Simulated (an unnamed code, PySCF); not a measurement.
System: C2HCl2F2, net charge 0, doublet state. It need not be the lowest isomer of its formula. 
Geometry from a B3LYP-D3(BJ)/def2-TZVP (unnamed code) optimisation:
```
C
H 1 1.0840
C 1 1.4834 2 109.55
F 3 1.3199 1 117.74 2 -178.67
F 3 1.3276 4 111.33 1 135.93
Cl 1 1.7752 2 108.43 3 -120.50
Cl 1 1.8177 2 106.01 3 120.08
```
Charge 0, spin multiplicity 2.

Property: atomisation energy (electronic, to ground-state atoms), in kcal/mol. Correlated levels leave the core frozen unless marked. Open shells are spin-unrestricted. No spin-orbit coupling. No relativistic terms. The coupled-cluster limit lacks core correlation, which all-electron functionals hold. Basis-set limits of correlation are two-point, X^-3; Hartree-Fock from the larger set. The bracket is a focal-point correction in the basis named.

```csv
level,program,atomisation energy (kcal/mol),minus last row
HF/cc-pV(T+d)Z,unnamed code,384.0,-193.3
revPBE/def2-TZVPD,unnamed code,579.0,1.7
B3LYP/def2-TZVPD,unnamed code,568.2,-9.1
TPSSh-D4/def2-TZVPD,PySCF + dftd4,581.7,4.4
CAM-B3LYP-D4/def2-TZVPD,unnamed code + dftd4,580.0,2.7
MP2/6-31G,unnamed code,450.2,-127.1
"RI-MP2/CBS(cc-pV(T+d)Z,cc-pV(Q+d)Z)+[CCSD(T)-MP2]/cc-pV(T+d)Z",unnamed code,577.3,0.0
```
